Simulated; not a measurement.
Q: Calculated with a radial shooting solver on a logarithmic mesh with Libxc functionals: scalar-relativistic Kohn-Sham, LB94 model potential, spin-polarised, spherical densities, finite nucleus; open shells are filled with parallel spins first (spin-orbit coupling, left out, can overturn this in heavy ions); Fermi nuclear charge, rms radius of each element as measured or else 0.836 A^(1/3) + 0.57 fm. Response by self-consistent Sternheimer equations with the Hartree and adiabatic LDA kernel, the relativistic mass of each level held fixed and spin-orbit coupling left out. For heavy and open-shell atoms this level of theory can miss by tens of per cent. Rank Db2+, La3+, Au, I2+, Ni, N, Am+ (NIST ground configurations) by static dipole polarisability, largest first.

A: Am+ 45.22, Ni 34.96, Au 27.84, Db2+ 20.65, I2+ 13.50, La3+ 7.761, N 7.369 bohr^3.

Time and hardware: 7 timed runs behind this took 0.2 to 2.7 s of wall time each (median 1.2 s), on one thread (processor not recorded).
